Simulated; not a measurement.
`F[SiH2]C[SiH](F)F` + H₂Te → `F[SiH2]C[TeH]` + `F[SiH2]F`  (substitution at a C–Si bond)

Program: an electronic-structure code. Geometries: PBE0-D4/def2-TZVP. ΔE: electronic, gas phase. CCSD(T)/CBS is the MP2 limit (def2-TZVPP, def2-QZVPP) plus CCSD(T) − MP2 in def2-TZVPP, frozen cores. This one scheme is used for every species. def2 core potentials past Kr. For Te outer-core shells are correlated without core-valence functions, which leaves a few kJ/mol of doubt a bond. Each species was taken in one conformer, which may not be the lowest.

| species | MP2/def2-QZVPP energy (Eh) |
| --- | --- |
| `F[SiH2]C[SiH](F)F` | -918.66804 |
| H₂Te | -268.79269 |
| `F[SiH2]C[TeH]` | -697.52777 |
| `F[SiH2]F` | -489.91612 |

(1) Work out ΔE.

Largest T1 diagnostic among the species: 0.012.

## Answers

(1) ΔE = (-697.52777) + (-489.91612) − (-918.66804) − (-268.79269) = 0.01684 Eh = +10.6 kcal/mol. CCSD(T)/CBS gives +11.5 kcal/mol.

In def2-TZVPP, CCSD(T) changes the Hartree–Fock value by −1.3 kcal/mol (the triples alone add −0.5 kcal/mol) and MP2 changes it by −2.6 kcal/mol. From PBE to PBE0 (25 % exact exchange), in def2-TZVPP and without D4, ΔE moves by +0.8 kcal/mol.

Wall times of runs on species here (3 to 11 atoms): PBE0-D4/def2-TZVPP single point (4 runs), 0.25 to 3.1 s each; CCSD(T)/def2-TZVPP single point (4 runs), 0.75 s to 3 min each. They ran on 2 to 4 threads of Arm Neoverse V2 or Intel Xeon at 2.6 GHz (where recorded). Some hosts were shared, so the times are rough. The program was a development build.
